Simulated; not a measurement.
Program: an electronic-structure code.

The input (input.yaml):

```yaml
crystal:
  periodic: [false, false, false]
  atoms:
    - { symbol: Ta, position_ang: [-0.121368, 0.0, -0.029416] }
    - { symbol: F, position_ang: [1.727616, 0.0, 0.018022] }
    - { symbol: F, position_ang: [-0.119312, 0.0, 1.841918] }
    - { symbol: Cl, position_ang: [-0.096742, 0.0, -2.370829] }
    - { symbol: F, position_ang: [-1.051534, 1.593006, 0.002529] }
    - { symbol: F, position_ang: [-1.051534, -1.593006, 0.002529] }
    - { symbol: Cl, position_ang: [4.942872, 0.0, -0.004754] }
magnetization:
  spin_polarized: true
  initial_magnetization: 1
basis:
  gaussian: { orbitals: def2-SVP }
hamiltonian:
  xc: hf
neb:
  order_check: false
  images: 7
  f_tol: 0.2
  max_iterations: 8
  final_atoms:
    - { symbol: Ta, position_ang: [-0.57012434, 1.4e-07, -0.05244776] }
    - { symbol: F, position_ang: [2.7430979, 1.14e-06, 0.43057092] }
    - { symbol: F, position_ang: [-0.01313078, 1.5e-07, 1.73741306] }
    - { symbol: Cl, position_ang: [0.41823407, 1.4e-07, -2.16711346] }
    - { symbol: F, position_ang: [-1.2480716, 1.74870414, -0.05722501] }
    - { symbol: F, position_ang: [-1.2480706, -1.74870486, -0.05722499] }
    - { symbol: Cl, position_ang: [4.14806335, -8.6e-07, -0.37397377] }
  initial_path:
    images:
      - { positions_ang: [[-0.121368, 0.0, -0.029416], [1.727616, 0.0, 0.018022], [-0.119312, 0.0, 1.841918], [-0.096742, 0.0, -2.370829], [-1.051534, 1.593006, 0.002529], [-1.051534, -1.593006, 0.002529], [4.942872, 0.0, -0.004754]] }
      - { positions_ang: [[-0.09103013, 0.0, -0.02209389], [1.84070785, 0.0, 0.01359952], [-0.08958987, 0.0, 1.8639066], [-0.07243044, 0.0, -2.39565362], [-1.02990463, 1.6126045, 0.001814], [-1.02990463, -1.6126045, 0.001814], [4.70214984, 0.0, -0.0033876]] }
      - { positions_ang: [[-0.06069227, 0.0, -0.01477178], [1.95379971, 0.0, 0.00917704], [-0.05986773, 0.0, 1.8858952], [-0.04811888, 0.0, -2.42047825], [-1.00827526, 1.632203, 0.00109899], [-1.00827526, -1.632203, 0.00109899], [4.46142769, 0.0, -0.0020212]] }
      - { positions_ang: [[-0.0303544, 0.0, -0.00744966], [2.06689156, 0.0, 0.00475456], [-0.0301456, 0.0, 1.9078838], [-0.02380732, 0.0, -2.44530287], [-0.98664589, 1.6518015, 0.00038399], [-0.98664589, -1.6518015, 0.00038399], [4.22070553, 0.0, -0.0006548]] }
      - { positions_ang: [[-1.654e-05, 0.0, -0.00012755], [2.17998341, 0.0, 0.00033208], [-0.00042346, 0.0, 1.9298724], [0.00050424, 0.0, -2.4701275], [-0.96501652, 1.6714, -0.00033102], [-0.96501652, -1.6714, -0.00033102], [3.97998337, 0.0, 0.0007116]] }
      - { positions_ang: [[-0.14254349, 4.0e-08, -0.0132076], [2.32076204, 2.9e-07, 0.10789179], [-0.00360029, 4.0e-08, 1.88175757], [0.1049367, 3.0e-08, -2.39437399], [-1.03578029, 1.69072604, -0.01455451], [-1.03578004, -1.69072621, -0.01455451], [4.02200337, -2.2e-07, -0.09295974]] }
      - { positions_ang: [[-0.28507044, 7.0e-08, -0.02628766], [2.46154066, 5.7e-07, 0.2154515], [-0.00677712, 7.0e-08, 1.83364273], [0.20936916, 7.0e-08, -2.31862048], [-1.10654406, 1.71005207, -0.02877801], [-1.10654356, -1.71005243, -0.028778], [4.06402336, -4.3e-07, -0.18663109]] }
      - { positions_ang: [[-0.42759739, 1.1e-07, -0.03936771], [2.60231928, 8.6e-07, 0.32301121], [-0.00995395, 1.1e-07, 1.7855279], [0.31380162, 1.0e-07, -2.24286697], [-1.17730783, 1.72937811, -0.04300151], [-1.17730708, -1.72937864, -0.04300149], [4.10604336, -6.5e-07, -0.28030243]] }
      - { positions_ang: [[-0.57012434, 1.4e-07, -0.05244776], [2.7430979, 1.14e-06, 0.43057092], [-0.01313078, 1.5e-07, 1.73741306], [0.41823407, 1.4e-07, -2.16711346], [-1.2480716, 1.74870414, -0.05722501], [-1.2480706, -1.74870486, -0.05722499], [4.14806335, -8.6e-07, -0.37397377]] }
  n_images: 5
```

Launched with:

```bash
$ dft run input.yaml --threads 4 --pin off --max-ram 5120MiB --backend cpu --events-out ev --progress --plain --runs-dir out
```

Question: What happens when this is run?

Answer: The input was rejected before any iteration.

```
Error: YAML parse error: error: line 42 column 3: unknown field `n_images`, expected one of images, spring, climbing, order_check, relax_end_points, f_tol, exx_force_gate, max_iterations, max_displacement, density_extrapolation, optimiser, initial_path, freeze_fraction, magnetization_jump, magnetization_bend, levels_near_fermi, parallel_images, constraints, final_atoms
  --> <input>:42:3
   |
40 |       - { positions_ang: [[-0.42759739, 1.1e-07, -0.03936771], [2.6…
41 |       - { positions_ang: [[-0.57012434, 1.4e-07, -0.05244776], [2.7…
42 |   n_images: 5
   |   ^ unknown field `n_images`, expected one of images, spring, climbing, order_check, relax_end_points, f_tol, exx_force_gate, max_iterations, max_displacement, density_extrapolation, optimiser, initial_path, freeze_fraction, magnetization_jump, magnetization_bend, levels_near_fermi, parallel_images, constraints, final_atoms
```

The run behind this (7 atoms in its input) lasted 0.02 s of wall time on 4 threads of Arm Neoverse V2. The host was shared with other jobs. The program was a development build.
